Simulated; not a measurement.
Computed with an electronic-structure code on PBE0-D4/def2-TZVP structures; ΔE is electronic, products minus reactants. CCSD(T)/CBS adds triple-zeta CCSD(T) − MP2 to the extrapolated MP2 energy (def2 sets, frozen cores). Functionals use def2-TZVPP. For Se outer-core shells are correlated without core-valence functions, which leaves a few kJ/mol of doubt a bond. Scalar relativity is left out up to krypton. Each species was taken in one conformer, which may not be the lowest.

Consider the substitution at a C–Si bond: `CC[SiH2]PO` + `FB[SeH]` → `CC[Se]BF` + `OP[SiH3]`.

```tsv
level	ΔE (kJ/mol)
PBE-D4	31.3
ωB97X-V	32.7
B2PLYP	29.1
r2SCAN	31.8
SCS-MP2/def2-TZVPP	27.3
CCSD(T)/def2-TZVPP	30.0
MP2/def2-QZVPP	29.7
MP2/CBS(def2)	30.2
```

What does CCSD(T)/CBS give? (Best estimate.)

The calculation gave: +30.9 kJ/mol. The listed levels differ from it by 0.4, 1.8, -1.8, 0.9, -3.6, -0.9, -1.2, -0.7 kJ/mol.

Largest T1 diagnostic among the species: 0.013.

CCSD(T)/CBS has its own doubt, a few kJ/mol and more with outer-core shells, so smaller differences from it don't rank the levels.

Wall times of runs on species here (5 to 14 atoms): PBE-D4/def2-TZVPP single point (4 runs), 1.4 to 2.9 s each; CCSD(T)/def2-TZVPP single point (4 runs), 20 s to 11 min each. They ran on 2 to 4 threads of Arm Neoverse V2 or Intel Xeon at 2.6 GHz (where recorded). Some hosts were shared with other jobs. The program was a development build.
